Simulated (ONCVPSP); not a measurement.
# Before and after: ONCV potential for Cm

- Element: curium
- Generator: ONCVPSP 4.0.1
- Type: optimised norm-conserving Vanderbilt (ONCV)
- Functional: PBE
- Relativity: fully relativistic
- Frozen core: [Xe] 4f14 5d10
- Valence charge: 18
- Reference configuration: 5f7 6s2 6p6 6d1 7s1.5 (charge +0.5)
- Partial waves: 6s+7s: rc 2.35 bohr, ncon 4, nbas 7, qcut 5.4 1/bohr, 2 projectors; 6p: rc 1.80 bohr, ncon 4, nbas 8, qcut 4.4 1/bohr, 3 projectors, debl 2.7 Ha; 6d: rc 3.20 bohr, ncon 4, nbas 9, qcut 4.9 1/bohr, 3 projectors, debl 1.6 Ha; 5f: rc 1.25 bohr, ncon 4, nbas 8, qcut 15.6 1/bohr, 3 projectors, debl 1.4 Ha
- Local potential: polynomial inside 1.25 bohr (lpopt 5, dvloc0 0 Ha)
- Core correction: Teter function fitted to the true core (icmod 2), fcfact 0.25

Open shells are filled in proportion to 2j + 1.

Change: s: qcut 4.4; p: qcut 3.5; d: qcut 3.9; f: qcut 12.6.

Cutoffs: the cutoffs (Ha) at which the residual kinetic energy of the hardest occupied pseudo-wave falls to 1 and 0.1 mHa per electron; they do not see the model core or the augmentation charge, which bear on the density cutoff. Errors are all-electron minus pseudo energies relative to the spin-unpolarised reference configuration.

Task: How do hardness, ghosts and transferability respond?

Result: The potential gets softer (77 Ha and 90 Ha → 64 Ha and 72 Ha); the bound ghosts move from s to f, s; of the 4 tests that both files solve, the error grows in 1 and shrinks in 1 by more than 15 % and 0.3 meV (median size 0.7 → 1.6 meV).

| quantity | base | changed |
| --- | --- | --- |
| cutoff, loose | 77 Ha | 64 Ha |
| cutoff, tight | 90 Ha | 72 Ha |
| loose cutoff by channel | s 9.8 Ha, p 40 Ha, d 6.3 Ha, f 77 Ha | s 7.8 Ha, p 55 Ha, d 5.5 Ha, f 64 Ha |
| bound ghosts | s | s, f5/2 |
| GHOST(+) flags under 300 eV | d5/2 at 147.4 eV, d3/2 at 154.1 eV, p3/2 at 175.0 eV, p1/2 at 289.9 eV | d3/2 at 169.1 eV, p3/2 at 185.2 eV, d5/2 at 214.2 eV |
| largest miss of a reference level, eV | 0.00 | 0.09 |
| error for 5f7 6s2 6p6 6d1 7s2, meV [ΔE -2.91 eV] | -0.1 | -0.2 |
| error for 5f7 6s2 6p6 6d1 7s1, meV [ΔE 4.25 eV] | -0.1 | -0.2 |
| error for 5f7 6s2 6p6 6d1 7s0, meV [ΔE 17.08 eV] | -1.3 | -3.0 |
| error for 5f6 6s2 6p6 6d2 7s1, meV [ΔE 10.79 eV] | -78 | -50 |
| s: phases at 2.39 bohr within 0.05 rad from the reference energy up to (Ha; the scan ends near 5) | 4.3 | 4.0 |
| p3/2: phases at 1.82 bohr within 0.05 rad from the reference energy up to (Ha; the scan ends near 5) | to the end of the scan | to the end of the scan |
| p1/2: phases at 1.82 bohr within 0.05 rad from the reference energy up to (Ha; the scan ends near 5) | to the end of the scan | to the end of the scan |
| d5/2: phases at 3.26 bohr within 0.05 rad from the reference energy up to (Ha; the scan ends near 5) | 4.1 | to the end of the scan |
| d3/2: phases at 3.26 bohr within 0.05 rad from the reference energy up to (Ha; the scan ends near 5) | to the end of the scan | to the end of the scan |
| f7/2: phases at 1.27 bohr within 0.05 rad from the reference energy up to (Ha; the scan ends near 5) | to the end of the scan | to the end of the scan |
| f5/2: phases at 1.27 bohr within 0.05 rad from the reference energy up to (Ha; the scan ends near 5) | to the end of the scan | to the end of the scan |
| rms error of d²Exc/dni dnj with the model core, mHa | 3.03 | 3.02 |

 A true bound ghost makes a file unfit for plane-wave use even where its test errors are small: the radial tests pick states by their node count and pass the ghost by.

Time and hardware: of two timed runs behind this, the shorter took 22 s of wall time and the longer 23 s, on one thread (processor not recorded).
